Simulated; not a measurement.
Isoelectronic series with 43 electrons, all held in the configuration [Kr] 4d7, which need not be the ground one along the series. Calculated with a radial shooting solver on a logarithmic mesh with Libxc functionals: scalar-relativistic Kohn-Sham, PBE, spin-unpolarised, spherical densities, point nucleus. Total energies (hartree) and mean radii <r> (bohr) (* marks an orbital that is empty in some or all of the ions):

| ion | E (hartree) | 5p* | 5s* | 4f* | 4d | 4p | 4s |
|---|---|---|---|---|---|---|---|
| Ra45+ | -23638.3481 | 0.5859 | 0.5581 | 0.3091 | 0.3342 | 0.3347 | 0.3198 |
| Ac46+ | -24289.2070 | 0.5755 | 0.5478 | 0.3036 | 0.3287 | 0.3292 | 0.3142 |
| Th47+ | -24951.5743 | 0.5655 | 0.5378 | 0.2982 | 0.3233 | 0.3240 | 0.3088 |
| Pa48+ | -25625.6404 | 0.5558 | 0.5281 | 0.2931 | 0.3181 | 0.3188 | 0.3035 |
| U49+ | -26311.6051 | 0.5464 | 0.5187 | 0.2882 | 0.3130 | 0.3138 | 0.2984 |
| Np50+ | -27009.6786 | 0.5373 | 0.5095 | 0.2834 | 0.3081 | 0.3090 | 0.2934 |
| Pu51+ | -27720.0818 | 0.5285 | 0.5007 | 0.2788 | 0.3034 | 0.3042 | 0.2885 |
| Am52+ | -28443.0474 | 0.5199 | 0.4920 | 0.2743 | 0.2988 | 0.2996 | 0.2837 |
| Cm53+ | -29178.8209 | 0.5116 | 0.4836 | 0.2700 | 0.2943 | 0.2952 | 0.2790 |
| Bk54+ | -29927.6614 | 0.5035 | 0.4754 | 0.2658 | 0.2899 | 0.2908 | 0.2744 |
| Cf55+ | -30689.8431 | 0.4957 | 0.4674 | 0.2618 | 0.2857 | 0.2866 | 0.2699 |
| Es56+ | -31465.6560 | 0.4881 | 0.4596 | 0.2579 | 0.2816 | 0.2825 | 0.2656 |
| Fm57+ | -32255.4081 | 0.4807 | 0.4520 | 0.2540 | 0.2776 | 0.2784 | 0.2613 |
| Md58+ | -33059.4264 | 0.4736 | 0.4446 | 0.2503 | 0.2737 | 0.2745 | 0.2571 |
| No59+ | -33878.0587 | 0.4666 | 0.4373 | 0.2468 | 0.2700 | 0.2707 | 0.2530 |
| Lr60+ | -34711.6763 | 0.4598 | 0.4302 | 0.2433 | 0.2663 | 0.2669 | 0.2489 |
| Rf61+ | -35560.6756 | 0.4531 | 0.4233 | 0.2399 | 0.2627 | 0.2633 | 0.2450 |
| Db62+ | -36425.4808 | 0.4467 | 0.4165 | 0.2366 | 0.2592 | 0.2597 | 0.2411 |
| Sg63+ | -37306.5473 | 0.4404 | 0.4099 | 0.2334 | 0.2558 | 0.2562 | 0.2373 |
| Bh64+ | -38204.3649 | 0.4342 | 0.4034 | 0.2303 | 0.2525 | 0.2528 | 0.2335 |
| Hs65+ | -39119.4616 | 0.4283 | 0.3970 | 0.2272 | 0.2492 | 0.2495 | 0.2298 |

Time and hardware: 21 timed runs behind this took 0.13 to 0.21 s of wall time each (median 0.14 s), on one thread (processor not recorded).
